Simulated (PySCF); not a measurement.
Intended: P (SMILES [P]), quartet, HF/def2-TZVP (PySCF).

The PySCF input:
```python
from pyscf import gto, scf

mol = gto.Mole()
mol.atom = '''
    P     0.00000000    0.00000000    0.00000000
'''
mol.basis = 'def2-tzvp'
mol.spin = 3
mol.verbose = 4
mol.charge = 1
mol.build()

mf = scf.UHF(mol)
mf.kernel()
```

The log (banner, timings and long lists left out):

```
Traceback (most recent call last):
  File "input.py", line 11, in <module>
  File "site-packages/pyscf/gto/mole.py", line 2604, in build
  File "site-packages/pyscf/gto/mole.py", line 2392, in nelec
RuntimeError: Electron number 14 and spin 3 are not consistent
Note mol.spin = 2S = Nalpha - Nbeta, not 2S+1
```

Problem. Diagnose this run.

Solution. The charge was typed as 1. The program stops before any SCF cycle: `RuntimeError: Electron number 14 and spin 3 are not consistent`. Mend: charge=0.
```diff
 mol.spin = 3
-mol.charge = 1
 mol.build()
```
The mended run converges to -340.70986 Eh.
